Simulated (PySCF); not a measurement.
B(F)3(NH3) (BF3H3N), SMILES B(F)(F)F.N (of its parts, which are bonded in the computed structure), neutral, multiplicity 1. Atoms are numbered in the order given.

```xyz
8

B      0.0000     0.0000     0.2141
F      1.1486     0.6631     0.5412
F      0.0000    -1.3263     0.5412
F     -1.1486     0.6631     0.5412
N      0.0000     0.0000    -1.4624
H     -0.8293    -0.4788    -1.8154
H      0.8293    -0.4788    -1.8154
H      0.0000     0.9576    -1.8154
```

Coordinates come from a PBE0-D3(BJ)/def2-SVP optimisation. The isomer is the one that the SMILES or the coordinates give; other isomers of the formula were not compared.

Two levels are set side by side: PBE/pcSseg-1 (PySCF) and PBE0/pcSseg-1 (PySCF). GIAO shifts against BF3 (¹¹B), CFCl3 (¹⁹F), NH3 (¹⁵N), TMS (¹H) at the same level; non-relativistic, no solvent, atoms listed together averaged. Differences are taken from unrounded values.

| quantity | PBE0 |
|---|---|
| δ(¹¹B) of B1 (ppm) | -13.8 |
| δ(¹⁹F) of F2, F3, F4 (ppm) | -169.0 |
| δ(¹⁵N) of N5 (ppm) | 56.6 |
| δ(¹H) of H6, H7, H8 (ppm) | 2.64 |

### Question
What does PBE give, and how far is it from PBE0? (Estimate from the structure and the level; the computed values follow.)

### Answer

```
quantity                       PBE  PBE minus PBE0
--------------------------  ------  --------------
δ(¹¹B) of B1 (ppm)           -13.0             0.8
δ(¹⁹F) of F2, F3, F4 (ppm)  -191.7           -22.7
δ(¹⁵N) of N5 (ppm)            61.7             5.1
δ(¹H) of H6, H7, H8 (ppm)     2.42           -0.22
```

Rough cost on one machine, each run with all the roots and properties that it gave: PBE0 against PBE within a factor of 2.
